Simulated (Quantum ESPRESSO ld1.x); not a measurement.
ld1.x (Quantum ESPRESSO 7.5) input

```
 &input
    atom='Np',
    iswitch=1,
    rel=2,
    dft='PZ',
    config='[Kr] 4d9 5s0 5p0',
    rel_dist='average',
    verbosity='high',
    lsmall=.true.,
    prefix='ld1',
    max_out_wfc=37,
    file_charge='ld1.rho',
 /
```

Output (excerpt):

```
     Program LD1 v.7.5 starts

     --------------------------- All-electron run ----------------------------

     dirac relativistic calculation

     atomic number is 93.00
     dft =PZ   lsd =0 sic =0 latt =0  beta=0.20 tr2=1.0E-14
     Exchange-correlation= PZ
                           (   1   1   0   0   0   0   0)
     mesh =2143 r(mesh) =  99.82319 a.u. xmin = -8.00 dx = 0.00800
     1 Ry =  13.60569312 eV, c = 137.03599908

     n l j   nl                  e(Ry)          e(Ha)          e(eV)
     Spin orbit split results
     1 0 0.5 1S 1( 2.00)   -8903.637927460   -4451.818963730-121140.1653193
     2 0 0.5 2S 1( 2.00)   -1806.453441889    -903.226720944 -24578.0511713
     2 1 0.5 2P 1( 2.00)   -1748.424602846    -874.212301423 -23788.5285950
     2 1 1.5 2P 1( 4.00)   -1451.634125694    -725.817062847 -19750.4884411
     3 0 0.5 3S 1( 2.00)    -580.579209315    -290.289604657  -7899.1825555
     3 1 0.5 3P 1( 2.00)    -554.676394110    -277.338197055  -7546.7568008
     3 1 1.5 3P 1( 4.00)    -484.898586221    -242.449293111  -6597.3813599
     4 0 0.5 4S 1( 2.00)    -255.108283940    -127.554141970  -3470.9250244
     4 1 0.5 4P 1( 2.00)    -243.545864635    -121.772932318  -3313.6102956
     4 1 1.5 4P 1( 4.00)    -221.586493467    -110.793246733  -3014.8378303
     3 2 1.5 3D 1( 4.00)    -444.703788287    -222.351894144  -6050.5032741
     3 2 2.5 3D 1( 6.00)    -430.594037051    -215.297018526  -5858.5303287
     4 2 1.5 4D 1( 3.60)    -203.784374193    -101.892187096  -2772.6276585
     4 2 2.5 4D 1( 5.40)    -199.393088405     -99.696544202  -2712.8811717
     5 0 0.5 5S 1( 0.00)    -141.696378615     -70.848189308  -1927.8774441
     5 1 0.5 5P 1( 0.00)    -136.189891704     -68.094945852  -1852.9578730
     5 1 1.5 5P 1( 0.00)    -127.082679130     -63.541339565  -1729.0479335
     Averaged results
     1 0     1S 1( 2.00)   -8903.637927460   -4451.818963730-121140.1653193
     2 0     2S 1( 2.00)   -1806.453441889    -903.226720944 -24578.0511713
     2 1     2P 1( 6.00)   -1550.564284745    -775.282142372 -21096.5018257
     3 0     3S 1( 2.00)    -580.579209315    -290.289604657  -7899.1825555
     3 1     3P 1( 6.00)    -508.157855517    -254.078927759  -6913.8398402
     4 0     4S 1( 2.00)    -255.108283940    -127.554141970  -3470.9250244
     4 1     4P 1( 6.00)    -228.906283856    -114.453141928  -3114.4286521
     3 2     3D 1(10.00)    -436.237937546    -218.118968773  -5935.3195069
     4 2     4D 1( 9.00)    -201.149602720    -100.574801360  -2736.7797664
     5 0     5S 1( 0.00)    -141.696378615     -70.848189308  -1927.8774441
     5 1     5P 1( 0.00)    -130.118416655     -65.059208327  -1770.3512467

     final scf error:  3.6E-15 reached in  41 iterations

     Etot =  -54625.377592 Ry,  -27312.688796 Ha, -743216.124238 eV

     Ekin =   68128.950980 Ry,   34064.475490 Ha,  926941.599831 eV
     Encl = -133882.219716 Ry,  -66941.109858 Ha,-1821560.396078 eV
     Eh   =   11884.585722 Ry,    5942.292861 Ha,  161698.026230 eV
     Exc  =    -756.694578 Ry,    -378.347289 Ha,  -10295.354220 eV
```

Run on one thread of a shared host, so times are rough (Intel(R) Xeon(R) Processor @ 2.60GHz): 0.79 s of CPU time, 1.2 s wall, 41 iterations on 2143 mesh points.
